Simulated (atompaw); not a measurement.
## Logarithmic derivatives: Ar (Z = 18), PAW (atompaw)

* Element: Ar (Z = 18)
* Generator: atompaw 4.2.0.5
* Type: PAW
* Functional: PBE
* Relativity: scalar-relativistic
* Frozen core: [Ne]
* Valence charge: 8
* Reference configuration: 3s2 3p4 (charge +2)
* Partial waves: 3s (bound): rc 1.15 bohr; 3s channel at -0.8 Ry: rc 1.10 bohr; 3p (bound): rc 0.95 bohr; 3p channel at 1.2 Ry: rc 1.15 bohr; 3d channel at 0.2 Ry: rc 0.90 bohr; 3d channel at 0.65 Ry: rc 0.90 bohr
* Local potential: bessel scheme, radius 0.90 bohr
* Core correction: smooth core density matched at 0.85 bohr
* Augmentation charge: sinc compensation charge, radius 0.90 bohr; PAW radius 1.15 bohr; waves and projectors: custom rrkj gramschmidtortho

The phase is arctan(r·u′/u) with u = r·R(r), unwrapped; energies in Ry, scanned from -6 to 5 Ry. A pole is an energy at which the radial function vanishes at the test radius. The pseudo phase is shifted by a multiple of π to meet the all-electron one at the reference energy, and phase errors are pseudo minus all-electron; the curves can meet again beyond the range given. Levels narrower than the energy grid can be missing from the lists of poles.

```
channel  radius (bohr)  reference energy (Ry)  poles, all-electron  poles, pseudo  unbroken range about the reference energy with phases within 0.05 rad  phase error 1 Ry above the reference energy (rad)
      s           1.16                  -3.72                 none           none                                                        the whole range                                             -0.000
      p           1.16                  -2.60                 none           none                                                        the whole range                                             -0.000
      d           1.16                   0.20                 none           none                                                        the whole range                                             -0.000
```

Phases in the d channel:

```tsv
E (Ry)	all-electron	pseudo
-6.00	1.146	1.146
-5.52	1.122	1.122
-5.04	1.094	1.094
-4.56	1.061	1.061
-4.08	1.022	1.022
-3.60	0.973	0.973
-3.12	0.914	0.914
-2.64	0.838	0.838
-2.16	0.740	0.740
-1.68	0.611	0.611
-1.20	0.440	0.440
-0.72	0.217	0.217
-0.24	-0.054	-0.054
0.24	-0.344	-0.344
0.72	-0.609	-0.610
1.20	-0.825	-0.825
1.68	-0.990	-0.990
2.16	-1.115	-1.115
2.64	-1.210	-1.210
3.12	-1.285	-1.285
3.60	-1.345	-1.345
4.08	-1.393	-1.393
4.56	-1.434	-1.434
```

Time and hardware: the atompaw run behind this took 0.6 s on one thread (processor not recorded).
